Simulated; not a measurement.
Values are calculated unless marked as measured or tabulated.
Problem. The mean radii <r> (bohr) of the occupied orbitals of an atom or ion are listed with their occupations. Level of theory: Dirac Kohn-Sham, relativistic LDA (MacDonald-Vosko exchange, VWN5 correlation), spin-unpolarised, spherical densities, finite nucleus; Fermi nuclear charge, rms radius of each element as measured or else 0.836 A^(1/3) + 0.57 fm (a radial shooting solver on a logarithmic mesh with Libxc functionals).

| orbital | occ. | <r> |
|---|---|---|
| 1s1/2 | 2 | 0.01464 |
| 2s1/2 | 2 | 0.06074 |
| 2p1/2 | 2 | 0.04944 |
| 2p3/2 | 4 | 0.05907 |
| 3s1/2 | 2 | 0.1578 |
| 3p1/2 | 2 | 0.1485 |
| 3p3/2 | 4 | 0.1660 |
| 3d3/2 | 4 | 0.1434 |
| 3d5/2 | 6 | 0.1486 |
| 4s1/2 | 2 | 0.3449 |
| 4p1/2 | 2 | 0.3439 |
| 4p3/2 | 4 | 0.3794 |
| 4d3/2 | 4 | 0.3782 |
| 4d5/2 | 6 | 0.3892 |
| 4f5/2 | 6 | 0.3845 |
| 4f7/2 | 8 | 0.3901 |
| 5s1/2 | 2 | 0.7312 |
| 5p1/2 | 2 | 0.7648 |
| 5p3/2 | 4 | 0.8429 |
| 5d3/2 | 4 | 0.9537 |
| 5d5/2 | 6 | 0.9802 |
| 6s1/2 | 1 | 1.503 |

Name the element and its charge. Open shells, if any, fill j = l - 1/2 first.

Solution. Z = 88, radium, charge +9: Ra9+ in [Xe] 4f14 5d10 6s1. The 1s radius gives Z: for a bare nucleus <r> = (2 gamma + 1)/(2Z) with gamma = sqrt(1 - (Z/c)^2), 0.01439 bohr for Z = 88, and screening makes it slightly larger (0.01464 here). The occupations add up to 79, and the charge is Z minus that.

Cost: the calculation behind this needed 0.21 s of wall time on one thread (processor not recorded).
